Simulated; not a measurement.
`[SiH3]B([SiH3])[SiH3]` + `N=C(O)F` → `N=C(F)O[SiH3]` + `[SiH3]B[SiH3]`  (cleavage of the Si–B bond)

Computed with an electronic-structure code on PBE0-D4/def2-TZVP structures; ΔE is electronic, products minus reactants. CBS: MP2 limit from def2 TZ/QZ plus the TZ coupled-cluster correction, frozen cores. DFT in def2-TZVPP. Each species was taken in one conformer, which may not be the lowest.

`[SiH3]B([SiH3])[SiH3]`:

```xyz
13

Si   -0.443    1.154    1.588
B    -0.051   -0.026    0.023
Si    0.578   -1.911    0.247
Si   -0.188    0.734   -1.822
H    -1.398    2.254    1.275
H    -0.917    0.442    2.807
H     0.881    1.776    1.899
H     0.289   -2.777   -0.929
H     2.064   -1.774    0.356
H     0.087   -2.594    1.475
H     0.706    0.088   -2.822
H    -1.602    0.423   -2.200
H    -0.007    2.210   -1.897
```

`N=C(O)F`:

Z-matrix (Å, degrees):
```
C
O 1 1.323
F 1 1.325 2 108.5
N 1 1.249 2 125.5 3 -180.0
H 2 0.965 1 106.6 3 180.0
H 4 1.013 1 112.0 2 -180.0
```

`N=C(F)O[SiH3]`:

Z-matrix (Å, degrees):
```
Si
O 1 1.675
H 1 1.475 2 104.6
H 1 1.483 2 109.3 3 119.9
H 1 1.483 2 109.2 3 -120.0
C 2 1.328 1 124.3 3 179.7
F 6 1.318 2 108.4 1 -179.4
N 6 1.250 2 132.3 1 0.6
H 8 1.014 6 113.3 2 0.0
```

`[SiH3]B[SiH3]`:

Cartesian coordinates in Å:
```
Si -0.091 1.650 -0.681
B 0.147 -0.342 -0.669
Si 0.146 -1.488 0.977
H -1.558 1.861 -0.877
H 0.618 2.318 -1.808
H 0.300 2.319 0.590
H 0.178 -0.900 -1.728
H -1.267 -1.957 1.121
H 0.515 -0.767 2.225
H 1.013 -2.692 0.849
```

(1) Is it downhill or uphill in electronic energy at CCSD(T)/CBS, and by how much? (Estimate.)

(2) What do these levels give: BLYP-D4, r2SCANh-D4, r2SCAN0-D4, CCSD(T)/def2-SVP, MP2/def2-TZVPP, HF/def2-QZVPP? (Best estimate.)

Largest T1 diagnostic among the species: 0.015.

Answers

(1) Computed: Downhill: ΔE = -64.1 kJ/mol.

(2) Computed: BLYP-D4 -58.3, r2SCANh-D4 -55.5, r2SCAN0-D4 -57.3, CCSD(T)/def2-SVP -47.1, MP2/def2-TZVPP -68.7, HF/def2-QZVPP -91.2 kJ/mol.

From BLYP to BHLYP (50 % exact exchange), in def2-TZVPP and without D4, ΔE moves by −13.0 kJ/mol. Leaving LDA and LC-ωPBE aside and taking each functional with its dispersion term where it has one, the values, not all of them listed here, spread over 31.2 kJ/mol, from BHLYP-D4 to PBE-D4.

Wall-clock times of runs on species here (6 to 13 atoms): BLYP-D4/def2-TZVPP single point (4 runs), 1 to 4.6 s each; LC-wPBE/def2-TZVPP single point (4 runs), 1.2 to 6 s each; PBE0-D4/def2-TZVPP single point (4 runs), 1.2 to 7.5 s each; r2SCANh-D4/def2-TZVPP single point (4 runs), 2.3 to 6 s each; PBE0-D4/def2-TZVP relaxation (4 runs), 15 to 96 s each; PBE0-D4/def2-TZVP vibrational analysis (4 runs), 36 s to 3.4 min each. They ran on 2 to 4 threads of various Arm Neoverse and Intel Xeon processors. The hosts were shared, and the program was a development build.
